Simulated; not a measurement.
Ionisation ladder of lutetium, from Lu to Lu21+. Each ion is in the ground configuration listed by NIST, and IE = E(next ion) - E(this ion). Method: non-relativistic Kohn-Sham, LDA (Slater exchange, Perdew-Wang correlation), spin-unpolarised, spherical densities, point nucleus; relativity is left out, which matters for an element this heavy; computed with a radial shooting solver on a logarithmic mesh with Libxc functionals.

species           configuration  E (hartree)  IE, Delta-SCF (eV)  -e(HOMO) (eV)  HOMO  <r> HOMO (bohr)  IE, NIST (eV)       kind  error (eV)
Lu            [Xe] 4f14 5d1 6s2  -13848.2004               6.611          2.821    5d             2.64          5.426       exp.      +1.185
Lu+               [Xe] 4f14 6s2  -13847.9575              13.584         10.526    6s             3.46          14.13  semi-emp.      -0.546
Lu2+              [Xe] 4f14 6s1  -13847.4583              19.817         16.702    6s             3.24         20.959       exp.      -1.142
Lu3+                  [Xe] 4f14  -13846.7300              52.801         41.825    4f            0.688          45.25  semi-emp.      +7.552
Lu4+                  [Xe] 4f13  -13844.7896              76.266         64.167    4f            0.659           66.8  semi-emp.      +9.466
Lu5+                  [Xe] 4f12  -13841.9869              100.91         88.710    4f            0.635             98     theory        +2.9
Lu6+     [Kr] 4d10 4f13 5s2 5p4  -13838.2785              113.22         100.16    4f            0.647            117     theory        -3.8
Lu7+     [Kr] 4d10 4f13 5s2 5p3  -13834.1176              130.30         119.24    4f            0.641            136     theory        -5.7
Lu8+     [Kr] 4d10 4f13 5s2 5p2  -13829.3292              153.10         138.98    5p             1.26            159     theory        -5.9
Lu9+     [Kr] 4d10 4f12 5s2 5p2  -13823.7030              168.63         159.51    5p             1.22            185     theory       -16.4
Lu10+    [Kr] 4d10 4f12 5s2 5p1  -13817.5059              187.09         177.81    5p             1.20            205     theory       -17.9
Lu11+        [Kr] 4d10 4f12 5s2  -13810.6305              226.40         210.60    4f            0.605            238     theory       -11.6
Lu12+        [Kr] 4d10 4f11 5s2  -13802.3104              259.05         242.47    4f            0.588            276     theory       -17.0
Lu13+        [Kr] 4d10 4f10 5s2  -13792.7905              280.36         269.94    5s             1.07            305     theory       -24.6
Lu14+        [Kr] 4d10 4f10 5s1  -13782.4876              301.21         290.79    5s             1.06            328     theory       -26.8
Lu15+            [Kr] 4d10 4f10  -13771.4184              343.80         325.77    4f            0.564            361     theory       -17.2
Lu16+             [Kr] 4d10 4f9  -13758.7838              380.79         362.07    4f            0.551            399     theory       -18.2
Lu17+             [Kr] 4d10 4f8  -13744.7900              419.11         399.73    4f            0.539            438     theory       -18.9
Lu18+             [Kr] 4d10 4f7  -13729.3879              458.73         438.71    4f            0.527            476     theory       -17.3
Lu19+             [Kr] 4d10 4f6  -13712.5297              499.61         478.97    4f            0.517            520     theory       -20.4
Lu20+             [Kr] 4d10 4f5  -13694.1693              541.72         520.46    4f            0.507            560     theory       -18.3
Lu21+             [Kr] 4d10 4f4  -13674.2614              585.03         563.18    4f            0.497            600     theory       -15.0

Reference values: NIST Atomic Spectra Database (exp. = measured, semi-emp. = semi-empirical, theory = theoretical value adopted there). The ionisation energy per charge of the ion left behind rises most, in proportion, at Lu3+ ([Xe] 4f14), from 6.606 to 13.200 eV. Against the entries that are not theoretical the mean signed error is +8.7 % and the largest +21.8 %. Relativity is left out here, which matters for elements this heavy. Spin polarisation and multiplet splitting are left out, so open shells lie too high by an amount that depends on their filling.

Beside tabulated values, note that spin-unpolarised runs miss the spin-polarisation part of the exchange energy of open shells.

Cost: 23 timed runs behind this took 0.09 to 0.15 s of wall time each (median 0.11 s), on one thread (processor not recorded).
